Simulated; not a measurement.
Species: Al+. Configuration: [He] 2s2 2p5.5 3s2 4s0.5 (fractional occupations, a model configuration).

Calculated with a radial shooting solver on a logarithmic mesh with Libxc functionals: Dirac Kohn-Sham, BLYP, spin-unpolarised, spherical densities, finite nucleus; open shells are shared between the two j in proportion to 2j + 1; Fermi nuclear charge, rms radius 3.061 fm.

Energy parts (eV):
| part | energy |
|---|---|
| total | -6562.605 |
| kinetic | 6578.291 |
| electron-nucleus | -15491.141 |
| Hartree | 2838.732 |
| exchange-correlation | -488.486 |

Orbitals (lengths in bohr, moments of r in powers of bohr; <r^-3> diverges for s and p1/2; r(max) is where P^2 peaks; r(90%) holds 90 % of the orbital's charge):
| orbital | occ. | eigenvalue (eV) | <r^-3> | r(90%) | r(max) | <r^4> |
|---|---|---|---|---|---|---|
| 1s1/2 | 2 | -1536.737 | - | 0.215 | 0.07834 | 0.0009810 |
| 2s1/2 | 2 | -127.9035 | - | 0.974 | 0.4925 | 0.3866 |
| 2p1/2 | 1.83333 | -90.2361 | - | 0.987 | 0.4208 | 0.4233 |
| 2p3/2 | 3.66667 | -89.7717 | 37.24 | 0.990 | 0.4224 | 0.4288 |
| 3s1/2 | 2 | -18.2006 | - | 3.31 | 1.870 | 50.62 |
| 3p1/2 | 0 | -11.7440 | - | 4.01 | 2.158 | 109.2 |
| 3p3/2 | 0 | -11.7115 | 2.622 | 4.02 | 2.163 | 110.1 |
| 4s1/2 | 0.5 | -5.1231 | - | 8.32 | 5.296 | 2046 |
| 3d3/2 | 0 | -4.5933 | 0.06480 | 6.76 | 3.341 | 854.3 |
| 3d5/2 | 0 | -4.5928 | 0.06472 | 6.77 | 3.342 | 854.7 |

The highest occupied level is 4s1/2 at -5.123 eV. The configuration is held as typed, so some empty levels lie below it. The electron density at the nucleus is 1510 e/bohr^3. Summed over all electrons, <r^2> = 33.19 bohr^2, which gives a Langevin (diamagnetic) susceptibility term of -26.3 x 10^-6 cm^3/mol.

The run behind this took 0.07 s on one thread (processor not recorded).
